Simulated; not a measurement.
Values are calculated unless marked as measured or tabulated.
O2+, configuration [He] 2s2 2p2.

Code: a radial shooting solver on a logarithmic mesh with Libxc functionals. Model: non-relativistic Kohn-Sham, B86b exchange with PBE correlation, spin-polarised, spherical densities, point nucleus; open shells are filled with parallel spins first.

Energy parts (eV):
part                     energy
total                 -1993.248
kinetic                1989.357
electron-nucleus      -4510.071
Hartree                 729.830
exchange-correlation   -202.364

Orbitals (lengths in bohr, moments of r in powers of bohr):
| orbital | occ. | eigenvalue (eV) | <r> | <r^2> |
|---|---|---|---|---|
| 1s up | 1 | -558.0194 | 0.1998 | 0.05391 |
| 1s down | 1 | -556.2300 | 0.1992 | 0.05357 |
| 2s up | 1 | -60.1254 | 1.020 | 1.237 |
| 2s down | 1 | -55.4322 | 1.044 | 1.299 |
| 2p up | 2 | -45.1464 | 0.9873 | 1.213 |
| 2p down | 0 | -40.3791 | 1.025 | 1.317 |

The highest occupied level is 2p up at -45.146 eV. The density falls to 0.001 e/bohr^3 at r = 2.56 bohr. For comparison, the ionisation energy in NIST's Atomic Spectra Database is 54.936 eV (semi-empirical). In exact Kohn-Sham theory the highest level is minus the ionisation energy, but local and semilocal functionals leave it too shallow, through self-interaction and a potential that decays too fast; potentials with the right tail come closer. The electron density at the nucleus is 317.2 e/bohr^3. Spin moment in Bohr magnetons: 2. The spin density at the nucleus is -0.0630 e/bohr^3 (1s -0.5858, 2s 0.5228), a Fermi contact field of -3.3 T. Virial ratio -V/T = 2.00196.

Time and hardware: the calculation behind this took 0.08 s on one thread (processor not recorded).
